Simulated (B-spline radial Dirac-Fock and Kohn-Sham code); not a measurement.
Scattering functions of Es²⁴⁺

System: the Es²⁴⁺ ion, [Xe] 4f14 5d7.

The run's input, task.json:

```json
{"items": [{
  "Z": 99,
  "q": 24,
  "cfg": [[1, 0, 2], [2, 0, 2], [2, 1, 6], [3, 0, 2], [3, 1, 6], [3, 2, 10], [4, 0, 2], [4, 1, 6], [4, 2, 10], [4, 3, 14], [5, 0, 2], [5, 1, 6], [5, 2, 7]],
  "A": 252,
  "rrms": 5.8505,
  "do": ["scatter"],
  "s": [0.0, 0.05, 0.1, 0.15, 0.2, 0.25, 0.3, 0.35, 0.4, 0.45, 0.5, 0.6, 0.7, 0.8, 0.9, 1.0, 1.1, 1.2, 1.4, 1.6, 1.8, 2.0, 2.5, 3.0, 3.5, 4.0, 5.0, 6.0],
  "pz": [0, 0.1, 0.14, 0.21, 0.29, 0.42, 0.61, 0.87, 1.2, 1.8, 2.6, 3.7, 5.3, 7.6, 11.0, 16.0, 22.0, 32.0, 46.0, 66.0, 94.0],
  "hv_scatter": [2000, 10000, 17479.3, 30000, 50000, 100000, 200000, 500000]
}]}
```

Command: `python xray_run.py task.json out`

These are calculated numbers from a radial finite-basis atomic code; the model is configuration-average Dirac-Fock orbitals. f₀ is the Fourier transform of the spherical electron density, S the Waller-Hartree incoherent function, and s = sin θ/λ. The electron scattering factor follows from the Mott-Bethe formula f_e = 0.023934 Å⁻¹·(Z − f₀)/s².

```tsv
s (Å⁻¹)	f₀	S	f_e (Å)
0	75.000	0.000	–
0.05	74.801	0.163	231.669
0.1	74.211	0.643	59.330
0.15	73.248	1.412	27.393
0.2	71.942	2.425	16.190
0.25	70.331	3.632	10.979
0.3	68.460	4.978	8.122
0.35	66.381	6.413	6.373
0.4	64.145	7.895	5.214
0.45	61.805	9.392	4.396
0.5	59.408	10.881	3.790
0.6	54.618	13.794	2.951
0.7	50.053	16.600	2.391
0.8	45.884	19.301	1.986
0.9	42.177	21.889	1.679
1	38.924	24.341	1.438
1.1	36.071	26.628	1.245
1.2	33.546	28.734	1.088
1.4	29.222	32.428	0.852
1.6	25.586	35.583	0.686
1.8	22.503	38.395	0.565
2	19.949	40.985	0.473
2.5	15.668	46.754	0.319
3	13.331	51.588	0.228
3.5	11.650	55.402	0.171
4	10.089	58.300	0.133
5	7.412	62.343	0.088
6	5.775	65.126	0.062
```

f₀ starts at the number of electrons, 75, and has fallen to half at s ≈ 1.05 Å⁻¹. The sum of ⟨r²⟩ over the electrons is 10.82 bohr². For an ion f_e diverges as s goes to zero, because of the net charge.
